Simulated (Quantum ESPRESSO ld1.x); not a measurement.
Values are calculated unless marked as measured or tabulated.
Species: the mercury ion Hg+. Configuration: [Xe] 4f14 5d10 6s1. Level of theory: Dirac Kohn-Sham, LDA (Slater exchange, VWN5 correlation), spin-unpolarised, spherical densities, point nucleus (ld1.x of Quantum ESPRESSO 7.5).

Unscreened Slater integrals over Kohn-Sham orbitals (cm^-1). Large and small components are both included.

integral,value
"F0(6s1/2,6s1/2)",79366
"F0(6s1/2,5d5/2)",93608
"G2(6s1/2,5d5/2)",23150
"F0(6s1/2,5d3/2)",94391
"G2(6s1/2,5d3/2)",21122
"F0(6s1/2,5p3/2)",98622
"G1(6s1/2,5p3/2)",7738.8
"F0(6s1/2,5p1/2)",99600
"G1(6s1/2,5p1/2)",5844.1
"F0(5d5/2,5d5/2)",132870
"F2(5d5/2,5d5/2)",67946
"F4(5d5/2,5d5/2)",44720
"F0(5d5/2,5d3/2)",135590
"F2(5d5/2,5d3/2)",69364
"G2(5d5/2,5d3/2)",69254
"G4(5d5/2,5d3/2)",45637
"F0(5d5/2,5p3/2)",152520
"F2(5d5/2,5p3/2)",74850
"G1(5d5/2,5p3/2)",90534
"G3(5d5/2,5p3/2)",55839
"F0(5d5/2,5p1/2)",156860
"G3(5d5/2,5p1/2)",50724
"F0(5d3/2,5d3/2)",138490
"F2(5d3/2,5d3/2)",71030
"F0(5d3/2,5p3/2)",156720
"F2(5d3/2,5p3/2)",78281
"G1(5d3/2,5p3/2)",96410
"G3(5d3/2,5p3/2)",59502
"F0(5d3/2,5p1/2)",161510
"G1(5d3/2,5p1/2)",88841
"F0(5p3/2,5p3/2)",184770
"F2(5p3/2,5p3/2)",99267
"F0(5p3/2,5p1/2)",193190
"G2(5p3/2,5p1/2)",100790
"F0(5p1/2,5p1/2)",203310

The calculation behind this took 1.1 s of wall time on one thread (processor not recorded).
